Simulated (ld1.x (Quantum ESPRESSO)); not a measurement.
Pseudopotential generation for neptunium: TM, PBE, scalar-relativistic.

- Element: Np
- Generator: ld1.x (Quantum ESPRESSO) 7.5
- Type: norm-conserving Troullier–Martins (Kleinman–Bylander form)
- Functional: PBE
- Relativity: scalar-relativistic
- Frozen core: [Xe] 4f14
- Valence charge: 25
- Reference configuration: 5d10 5f5 6s2 6p6 6d0 7s2 7p0
- Partial waves: 6s (bound): rc 1.50 bohr; 5d (bound): rc 0.95 bohr; 5f (bound): rc 1.75 bohr; 6p (bound): rc 2.40 bohr
- Local potential: the p channel
- Core correction: none

Occupied shells without a wave of their own: 7s. They enter only through the test configuration that unscreens the potential.

All-electron outer shells of the reference configuration (PBE, scalar-relativistic, ld1.x):

```json
{"shell": "5s", "level (eV)": "-321.78", "outermost node (bohr)": "0.37", "outermost maximum (bohr)": "0.62"}
{"shell": "5p", "level (eV)": "-213.22", "outermost node (bohr)": "0.40", "outermost maximum (bohr)": "0.69"}
{"shell": "5d", "level (eV)": "-100.71", "outermost node (bohr)": "0.42", "outermost maximum (bohr)": "0.78"}
{"shell": "6s", "level (eV)": "-47.19", "outermost node (bohr)": "0.76", "outermost maximum (bohr)": "1.32"}
{"shell": "6p", "level (eV)": "-21.87", "outermost node (bohr)": "0.87", "outermost maximum (bohr)": "1.60"}
{"shell": "7s", "level (eV)": "-3.83", "outermost node (bohr)": "1.73", "outermost maximum (bohr)": "3.55"}
{"shell": "6d", "level (eV)": "-1.46", "outermost node (bohr)": "1.05", "outermost maximum (bohr)": "2.50"}
{"shell": "5f", "level (eV)": "-1.40", "outermost node (bohr)": "0.43", "outermost maximum (bohr)": "1.03"}
{"shell": "7p", "level (eV)": "-0.99", "outermost node (bohr)": "2.22", "outermost maximum (bohr)": "5.17"}
```

**Question.** Is a potential produced?

**Answer.** No. ld1.x (Quantum ESPRESSO) 7.5 stopped with "run_pseudo: Errors in PS-KS equation": the pseudo-atom solver did not find the valence states with the expected number of nodes, which is the usual sign of a ghost state. Before that it printed "Warning: n=3, l=2 expected 0 nodes, found 1".

Run time: the calculation behind this lasted 3 s of wall time on one thread (processor not recorded).
